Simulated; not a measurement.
`C[N](C)[Zn][F]` + NH₃ → `C[N](C)[Zn][NH2]` + H–F at 400 K and 1 bar (ligand exchange at a Zn–F bond).

Computed with an electronic-structure code on PBE0-D4/def2-TZVP structures; ΔE is electronic, products minus reactants. CCSD(T)/CBS is the MP2 limit (def2-TZVPP, def2-QZVPP) plus CCSD(T) − MP2 in def2-TZVPP, frozen cores. This one scheme is used for every species. Scalar relativity is left out up to krypton. Each species was taken in one conformer, which may not be the lowest.

```tsv
species	CCSD(T)/CBS energy (Eh)	H − E (kJ/mol)	S (J/(mol·K))
`C[N](C)[Zn][F]`	-2012.61126	251.6	396.4
NH₃	-56.50880	104.2	203.1
`C[N](C)[Zn][NH2]`	-1968.70351	316.4	410.8
H–F	-100.39570	36.5	182.2
```

H − E and S are ideal-gas, rigid-rotor, harmonic terms from PBE0-D4/def2-TZVP, for one conformer and one mirror image of each species. 1 Eh = 2625.50 kJ/mol, R = 8.31446 J/(mol·K).

By hand: ΔE, ΔH, ΔS and ΔG.

ΔE = (-1968.70351) + (-100.39570) − (-2012.61126) − (-56.50880) = 0.02085 Eh = 54.7 kJ/mol. Δ(H − E) = 316.4 + 36.5 − 251.6 − 104.2 = -2.9, so ΔH = 51.8 kJ/mol. ΔS = 410.8 + 182.2 − 396.4 − 203.1 = -6.5 J/(mol·K). ΔG = 51.8 − 400 × (-6.5)/1000 = 54.4 kJ/mol.

By hand: the equilibrium constant, and the temperature at which ΔG would vanish if ΔH and ΔS stayed fixed.

log₁₀ K = −ΔG/(RT ln 10) = -7.1. ΔH and −TΔS have one sign here, so there is no such temperature.

The number of gas molecules stays the same, so ΔS is small and ΔH decides. A doubt of 5 kJ/mol in ΔE shifts log₁₀ K by 0.7 here. Other conformers and mirror images would add mixing entropy, several J/(mol·K) or more a flexible species. Modes under 60 cm⁻¹, often nearly free rotors, make the harmonic entropy too high. These are equilibria of isolated gas molecules and say nothing of rates. Largest T1 diagnostic: 0.015 (customary marks: 0.02 for closed shells, 0.045 for open ones).

ΔS is within the doubt of such terms, so its sign, and with it that verdict, could turn.

Wall-clock times of runs on species here (2 to 13 atoms): CCSD(T)/def2-TZVPP single point (2 runs), 0.25 to 1.6 s each on 2 threads; PBE0-D4/def2-TZVPP single point (4 runs), 0.15 to 6.5 s each on 2 to 4 threads; CCSD(T)/def2-QZVPP single point (2 runs), 0.75 to 10 s each on 2 threads; PBE0-D4/def2-TZVP relaxation (4 runs), 0.76 to 69 s each on 2 to 4 threads; PBE0-D4/def2-TZVP vibrational analysis (4 runs), 1.2 s to 5.4 min each on 2 to 4 threads. They ran on AMD EPYC 7R13 or Arm Neoverse V1 (where recorded). Some hosts were shared, and the program was a development build.
